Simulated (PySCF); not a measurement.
Gas-phase equilibrium of 1 mol NH₃, 0.51 mol H₂ at 1600 K and 0.00133 bar, among 8 species (NH, N₂, H, H₂, N₂H₂, N, NH₃, NH₂). Only gases are allowed; each row takes one source of thermochemistry for all species, and Cantera finds the minimum.

Energies from PySCF, thermal terms from the rigid-rotor harmonic-oscillator model, ideal gas at 1 bar. 'Table' is the NASA 1993 thermochemical table (part measured, part estimated). † marks an energy on the PBE0/def2-TZVP geometry and frequencies; other levels use their own. Open shells (unrestricted) among the columns below: H (multiplicity 2); the rest are closed-shell singlets. B3LYP is the form with VWN-RPA correlation. The harmonic model lacks anharmonicity and excited electronic states, which grow with temperature; levels with a mode under 35 cm⁻¹ are left out.

Molecules larger than those listed are left out. Table species left out: N2H4.

With table thermochemistry: H₂ 0.80, N₂ 0.20, H 0.0013, NH₃ 2.0e-8.

### Question
How far does the composition move with the other sources (B3LYP/def2-TZVP†, M06-2X/def2-TZVP†, PBE0/def2-QZVP†, PBE0/def2-SVP†, PBE0/def2-TZVP, ωB97M-V/def2-TZVP†)?

### Answer
```tsv
thermochemistry	x H₂	x N₂	x H	x NH₃
table	0.80	0.20	0.0013	2.0e-8
B3LYP/def2-TZVP†	0.80	0.20	0.0013	1.3e-8
M06-2X/def2-TZVP†	0.80	0.20	0.0018	1.2e-8
PBE0/def2-QZVP†	0.80	0.20	0.0031	1.2e-7
PBE0/def2-SVP†	0.80	0.20	0.0043	6.4e-8
PBE0/def2-TZVP	0.80	0.20	0.0032	6.4e-8
ωB97M-V/def2-TZVP†	0.80	0.20	0.0017	1.8e-8
```
The most sensitive of these is NH₃: it spans a factor of 10^1.0 over these rows; at this temperature one factor of ten is RT ln 10 = 31 kJ/mol.
